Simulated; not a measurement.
Reactions of ClH₅O₃SSi₂ (`O[SiH](O)S[SiH](O)Cl`).

Isolated molecules relaxed with PBE0-D4/def2-TZVP; ΔE leaves out vibrations. CCSD(T)/CBS is the MP2 limit (def2-TZVPP, def2-QZVPP) plus CCSD(T) − MP2 in def2-TZVPP, frozen cores. This one scheme is used for every species. Functionals use def2-TZVPP. For Br, Ge outer-core shells are correlated without core-valence functions, which leaves a few kJ/mol of doubt a bond. Scalar relativity is left out up to krypton. One conformer a species, not always the lowest.

```csv
reaction,r2SCAN-D4 (kcal/mol),MP2/CBS(def2) (kcal/mol),ωB97X-V (kcal/mol),PBE0-D4 (kcal/mol),CCSD(T)/CBS(def2) (kcal/mol)
`O[SiH](O)S[SiH](O)Cl` + `CCl` → `O[SiH](Cl)Cl` + `CS[SiH](O)O`,-10.2,-10.4,-10.4,-9.4,-10.2
`O[SiH](O)S[SiH](O)Cl` + HBr → `O[SiH](Cl)Br` + `O[SiH](O)S`,-5.0,-5.4,-5.5,-4.6,-5.4
`O[SiH](O)S[SiH](O)Cl` + `[OH][GeH3]` → `O[SiH](Cl)[O][GeH3]` + `O[SiH](O)S`,-13.4,-13.2,-14.7,-11.8,-14.6
`O[SiH](O)S[SiH](O)Cl` + H₂S → `O[SiH](O)S` + `O[SiH](S)Cl`,3.1,3.7,2.9,3.3,3.2
`O[SiH](O)S[SiH](O)Cl` + `C[SiH](F)S` → `C[SiH](F)S[SiH](O)O` + `O[SiH](S)Cl`,-1.2,-0.8,-1.2,-0.9,-0.9
`O[SiH](O)S[SiH](O)Cl` + `[SH][GeH2][Cl]` → `O[SiH](Cl)[S][GeH2][Cl]` + `O[SiH](O)S`,1.6,0.6,1.1,1.4,0.8
`O[SiH](O)S[SiH](O)Cl` + NH₃ → `N[SiH](O)Cl` + `O[SiH](O)S`,2.2,2.8,0.9,3.2,1.7
`O[SiH](O)S[SiH](O)Cl` + `N[SiH](O)F` → `O[Si@H](F)N[Si@H](O)Cl` + `O[SiH](O)S`,-1.1,-0.5,-2.2,-0.4,-1.8
`O[SiH](O)S[SiH](O)Cl` + `O[SiH](F)N[SiH3]` → `O[Si@H](F)N[Si@H](O)Cl` + `O[SiH](O)S[SiH3]`,-5.0,-4.2,-4.9,-5.0,-4.7
`O[SiH](O)S[SiH](O)Cl` + `O[SiH2]F` → `O[SiH](O)O[SiH2]F` + `O[SiH](S)Cl`,-12.9,-12.6,-13.9,-11.2,-14.1
```

Largest T1 diagnostic: 0.012, for `C[SiH](F)S[SiH](O)O`.

Wall times of runs on species here (2 to 14 atoms): PBE0-D4/def2-TZVPP single point (23 runs), 0.25 to 13 s each on 2 to 4 threads, plus one NVIDIA H100 GPU for 4 of the runs; PBE0-D4/def2-TZVP vibrational analysis (15 runs), 2.9 s to 2.9 min each on 2 to 4 threads. They ran on various AMD EPYC, Arm Neoverse and Intel Xeon processors (where recorded). Some hosts and some GPUs were shared, so the times are rough. The program was a development build.
